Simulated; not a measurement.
```xyz
8

C    -0.802    0.050    0.844
Hf    0.644   -0.135   -0.791
F     1.304   -1.906   -0.676
F    -0.358    0.123   -2.376
Br    2.399    1.614   -0.421
H    -0.319   -0.104    1.815
H    -1.608   -0.687    0.751
H    -1.259    1.046    0.852
```

Total charge 0; spin multiplicity 1. Hf: def2 effective core potential.

Problem. List the PBE0/def2-TZVPP orbital energies in eV (the Gaussian-basis code of the program). (Best estimate.)

Solution. The calculation gave: Occupied: -13150.17, -1705.08, -1535.60, -1535.58, -1535.58, -673.90, -673.90, -277.87, -238.91, -179.18, -179.12, -179.12, -72.69, -72.67, -72.67, -72.62, -72.62, -69.28, -38.42, -37.97, -37.40, -32.08, -31.56, -21.40, -19.33, -13.17, -13.00, -12.56, -12.54, -12.37, -12.01, -11.56, -11.49, -10.12, -9.07, -9.02, -8.54. Lowest empty: -1.36, -1.02, -0.42, -0.34, -0.05, 0.14, 1.88, 2.58.
